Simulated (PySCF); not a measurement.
**Polarisability as a sum over states**

Compound: Ti(C5H4Me)Cl3, C6H7Cl3Ti (singlet state).
Structure used (PBE0-D3(BJ)/def2-SVP), in Å, numbered top down from 1:
```xyz
17
C6H7Cl3Ti angstrom
Ti    -0.2741   -0.4851   -1.3387
C      0.3384    0.5332    0.6665
C      1.1897    1.7568    0.6220
C     -1.0814    0.4916    0.6222
C     -1.4934   -0.8593    0.6093
C     -0.3314   -1.6697    0.6709
C      0.7911   -0.8151    0.7138
H      2.1547    1.5452    0.1416
H      1.3866    2.1297    1.6400
H      0.6940    2.5578    0.0561
H     -1.7332    1.3590    0.5390
H     -2.5167   -1.2183    0.5099
H     -0.3099   -2.7572    0.6275
H      1.8332   -1.1286    0.7134
Cl     1.7831   -0.4766   -2.1444
Cl    -1.2175    1.2569   -2.3079
Cl    -1.2416   -2.2212   -2.2808
```

Method: TDDFT PBE0/def2-SVPD, vertical, gas phase, core orbitals frozen in the response in PySCF.

Excitation energies and transition dipoles (atomic units, axes of the coordinates) of those of the lowest 15 singlets that add 0.02 au or more to the mean polarisability:

```json
{"state": "S1", "ΔE (hartree)": "0.1203", "μx": "0.072", "μy": "-0.028", "μz": "0.015"}
{"state": "S2", "ΔE (hartree)": "0.1237", "μx": "0.093", "μy": "0.171", "μz": "0.303"}
{"state": "S3", "ΔE (hartree)": "0.1275", "μx": "0.208", "μy": "-0.154", "μz": "0.021"}
{"state": "S4", "ΔE (hartree)": "0.1281", "μx": "-0.018", "μy": "0.000", "μz": "0.145"}
{"state": "S5", "ΔE (hartree)": "0.1297", "μx": "0.278", "μy": "0.425", "μz": "-0.030"}
{"state": "S6", "ΔE (hartree)": "0.1348", "μx": "0.300", "μy": "-0.186", "μz": "0.012"}
{"state": "S7", "ΔE (hartree)": "0.1646", "μx": "-0.413", "μy": "-0.126", "μz": "-0.025"}
{"state": "S8", "ΔE (hartree)": "0.1648", "μx": "-0.122", "μy": "0.431", "μz": "0.001"}
{"state": "S9", "ΔE (hartree)": "0.1657", "μx": "-0.155", "μy": "-0.006", "μz": "-0.009"}
{"state": "S11", "ΔE (hartree)": "0.1767", "μx": "0.030", "μy": "0.068", "μz": "0.105"}
{"state": "S12", "ΔE (hartree)": "0.1779", "μx": "0.117", "μy": "-0.046", "μz": "-0.007"}
{"state": "S13", "ΔE (hartree)": "0.1792", "μx": "0.040", "μy": "0.062", "μz": "-0.011"}
{"state": "S14", "ΔE (hartree)": "0.1795", "μx": "-0.040", "μy": "0.084", "μz": "-0.012"}
```

**Question.** What does each state add to αxx, αyy and αzz, and how do the sums compare with the full static tensor?

**Answer.** Each state adds 2 μα² / ΔE.

```
        state  αxx (au)  αyy (au)  αzz (au)
           S1      0.09      0.01      0.00
           S2      0.14      0.47      1.49
           S3      0.68      0.37      0.01
           S4      0.01      0.00      0.33
           S5      1.19      2.78      0.01
           S6      1.34      0.51      0.00
           S7      2.07      0.19      0.01
           S8      0.18      2.25      0.00
           S9      0.29      0.00      0.00
          S11      0.01      0.05      0.13
          S12      0.15      0.02      0.00
          S13      0.02      0.04      0.00
          S14      0.02      0.08      0.00
all 15 states       6.2       6.8       2.0
full response     137.9     143.3     141.1
    share (%)         4         5         1
```

The rest comes from the higher roots of the same response equations.

**Question.** Give the full tensor and its principal values.

**Answer.** In au, rows and columns x, y, z:
```
x   137.9   6.6   3.5
y     6.6 143.3   5.3
z     3.5   5.3 141.1
```
Principal values 133.4, 137.3 and 151.6 au; mean 140.8 au (20.86 Å³).

**Question.** By how much does the contribution of these states grow at 1064 nm?

**Answer.** With ω = 0.0428 hartree each state's term in the mean polarisability goes from f / ΔE² to f / (ΔE² − ω²), f = (2/3) ΔE |μ|²; the sum over all 15 states goes from 4.99 to 5.51 au, a rise of 0.52 au.

Time: 86 s wall, 3.1 min CPU (with the writing of density and orbital grids); peak memory 1.9 GiB. Hardware: 2 threads of an Intel Xeon Platinum 8259CL at 2.50 GHz (shared host).
